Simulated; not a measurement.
Values are calculated unless marked as measured or tabulated.
Polarisability of the plutonium ion Pu+, [Rn] 5f6 7s1, at imaginary frequency. Code: a radial shooting solver on a logarithmic mesh with Libxc functionals. Model: scalar-relativistic Kohn-Sham, LDA (Slater exchange, Perdew-Wang correlation), spin-polarised, spherical densities, finite nucleus; open shells are filled with parallel spins first (spin-orbit coupling, left out, can overturn this in heavy ions); Fermi nuclear charge, rms radius 5.8948 fm. Response by self-consistent Sternheimer equations with the Hartree and adiabatic LDA kernel, the relativistic mass of each level held fixed and spin-orbit coupling left out.

w (hartree)  alpha1(iw) (bohr^3)
0.00266                    60.42
0.0143                     59.98
0.0360                     57.65
0.0697                     51.51
0.118                      41.35
0.186                      30.09
0.280                      20.96
0.413                      14.72
0.605                      10.50
0.892                      7.352
1.35                       4.804
2.12                       2.795
3.59                       1.376
6.94                      0.5131
17.5                      0.1145

Static values: alpha1 = 60.44 bohr^3 (8.956 angstrom^3; uncoupled 123.9).

Time and hardware: the run behind this needed 2.5 s (wall time) on one thread (processor not recorded).
